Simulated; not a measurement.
Initial-state core-level shifts of the einsteinium ion Es2+ when its valence configuration changes from [Rn] 5f11. Calculated with a radial shooting solver on a logarithmic mesh with Libxc functionals: scalar-relativistic Kohn-Sham, r2SCAN, spin-polarised, spherical densities, finite nucleus; open shells are filled with parallel spins first (spin-orbit coupling, left out, can overturn this in heavy ions); meta-GGA in the generalised Kohn-Sham scheme; Fermi nuclear charge, rms radius 5.85 fm (estimated from 0.836 A^(1/3) + 0.57 fm). Shifts are changes of the shell-averaged eigenvalues in eV (positive: less bound); the change of the density at the nucleus, which sets a Mossbauer isomer shift, is in e/bohr^3, on a base of 1.255e+07.

valence,1s,3s,4s,6p,density at nucleus
5f9 7p2,-17.704,-18.921,-18.854,-12.059,+362
5f8 6d1 7p2,-23.712,-25.679,-25.541,-14.830,+546
5f10 7p1,-8.635,-9.185,-9.167,-6.109,+166
5f10 7s1,-6.990,-7.566,-7.547,-4.527,+583
5f8 7s1 7p2,-25.687,-27.702,-27.547,-16.522,+1097
5f10.5 7s0.5,-3.434,-3.710,-3.703,-2.265,+277
5f10 6d1,-5.306,-5.852,-5.837,-2.899,+147
5f9.5 6d1 7s0.5,-8.928,-9.801,-9.767,-5.139,+460
5f9 6d2,-10.805,-11.990,-11.938,-5.629,+309

Run times: 10 timed runs behind this needed 0.28 to 0.35 s of wall time each (median 0.32 s), on one thread (processor not recorded).
